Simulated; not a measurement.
Results of a calculation; reference values are marked as such.
S3+, configuration [Ne] 3s2 3p1 (the NIST ground configuration). Code: a radial shooting solver on a logarithmic mesh with Libxc functionals. Model: non-relativistic Kohn-Sham, r2SCAN, spin-polarised, spherical densities, point nucleus; open shells are filled with parallel spins first; meta-GGA in the generalised Kohn-Sham scheme.

X-ray form factor f0, the Fourier transform of the density (f0(0) = 13):

sin(theta)/lambda (1/angstrom)  f0 (electrons)
0.05                                    12.809
0.1                                     12.282
0.15                                    11.530
0.2                                     10.687
0.25                                     9.864
0.3                                      9.124
0.4                                      7.940
0.5                                      7.026
0.6                                      6.221
0.8                                      4.746
1                                        3.537
1.25                                     2.512
1.5                                      1.922
2                                        1.405

Time and hardware: the calculation behind this took 0.13 s (wall time) on one thread of Arm Neoverse N1. The host was shared, so the time is rough.
